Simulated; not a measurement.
Values are calculated unless marked as measured or tabulated.
Species: the nickel ion Ni0.25+. Configuration: [Ar] 3d(up 5, down 4.75) (fractional occupations, a model configuration). Level of theory: non-relativistic Kohn-Sham, PBEsol, spin-polarised, spherical densities, point nucleus (a radial shooting solver on a logarithmic mesh with Libxc functionals).

X-ray form factor f0, the Fourier transform of the density (f0(0) = 27.75):

| sin(theta)/lambda (1/angstrom) | f0 (electrons) |
|---|---|
| 0.05 | 27.277 |
| 0.1 | 26.033 |
| 0.15 | 24.353 |
| 0.2 | 22.497 |
| 0.25 | 20.619 |
| 0.3 | 18.802 |
| 0.4 | 15.533 |
| 0.5 | 12.874 |
| 0.6 | 10.838 |
| 0.8 | 8.266 |
| 1 | 6.915 |
| 1.25 | 5.896 |
| 1.5 | 5.068 |
| 2 | 3.577 |

Run time: the run behind this took 0.2 s (wall time) on one thread (processor not recorded).
